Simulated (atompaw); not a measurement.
# aluminium: PAW (atompaw) pseudisation with PBE, scalar-relativistic reference atom.

Input for atompaw 4.2.0.5:

```
Al 13
GGA-PBE scalarrelativistic loggrid 1500 logderivrange -3 5 201
3 3 0 0 0 0
3 1 1
0 0 0
c
c
v
c
v
1
2.10 1.90 1.75 1.30
y
1.9
n
y
4
n
custom rrkj vanderbiltortho sinc
2 0 troulliermartins
2.10
2.10
2.10
2.10
PWSCFOUT
UPFDX 0.0125d0 UPFXMIN -7.d0 UPFZMESH 13.d0
END
```

Command:

```bash
atompaw < Al.input > Al.log
```

Output (summary file):

```
Completed calculations for Al (AE)

 Exchange-correlation type: GGA, Perdew-Burke-Ernzerhof

 Radial integration grid is logarithmic
 r0 =   6.0512684E-04 h =   7.8666489E-03   n =      1500 rmax =   8.0000000E+01

 Scalar relativistic calculation

 AEatom converged in  31 iterations
   nz     =  13.00
   delta  =       5.440530952873E-17

 All Electron Orbital energies:
  n  l      occupancy      energy
  1  0      2.0000000E+00 -1.1106708E+02
  2  0      2.0000000E+00 -7.9499927E+00
  3  0      2.0000000E+00 -5.6982842E-01
  2  1      6.0000000E+00 -5.1186704E+00
  3  1      1.0000000E+00 -1.9933563E-01

 Total energy
   Total                    :     -485.36937290474447

 ---
 Completed calculations for Al (SC)

 Exchange-correlation type: GGA, Perdew-Burke-Ernzerhof

 Radial integration grid is logarithmic
 r0 =   6.0512684E-04 h =   7.8666489E-03   n =      1500 rmax =   8.0000000E+01

 Scalar relativistic calculation

 SCatom converged in   1 iterations
   nz     =  13.00
   delta  =       1.586559051210E-17

 Valence Electron Orbital energies:
  n  l      occupancy      energy
   3  0      2.0000000E+00 -5.6982842E-01
   3  1      1.0000000E+00 -1.9933563E-01

 Total energy
   Total                    :     -485.36937290458991
   Valence                  :      -39.22637731770865

 PAW parameters:
       lmax =            1
         rc =    2.1114097624791648
        irc =         1038
   rc_shape =    1.9060986506117872
    rc_vloc =    1.7618529891106398
    rc_core =    1.3064502902209822
   Vloc: Norm-conserving Troullier-Martins with l= 2;e=   0.0000E+00
   Projector type: RRKJ pseudization + Vanderbilt ortho.
   Sinc^2 compensation charge shape zeroed at   1.9061E+00

 Number of basis functions     4
 No.   n  nodes  l      Energy         Cp coeff         Occ
  1    3    2    0   -0.5698284E+00  0.3597889E+02  0.2000000E+01
  2  999    3    0    0.1900000E+01  0.1910851E+00  0.0000000E+00
  3    3    1    1   -0.1993356E+00  0.4086082E+02  0.1000000E+01
  4  999    2    1    0.4000000E+01  0.2376501E+00  0.0000000E+00

 Eigenvalues of overlap operator (in the basis of projectors):
    1        1.50765836E-02
    2        1.01388505E-01
    3        3.01317550E+01
    4        3.18795150E+01

 Orbital leakage outside PAW augmentation regions
   orb  is_core?  %out_of_sphere
   1 0    T           0.00
   2 0    T           0.04
   3 0    F          62.69
   2 1    T           0.12
   3 1    F          81.95

 Summary of PAW energies
   Total valence energy     :    -39.22638051123737
   Smooth energy            :      0.43437048092273
   One center               :    -39.66075099216009
   Smooth kinetic           :      1.23225840649165
   Vloc energy              :     -0.54951682425988
   Smooth exch-corr         :     -3.73669389642066
   One-center xc            :    -33.12525556343084
```

The run took about 1.5 s on one core of a shared server CPU.
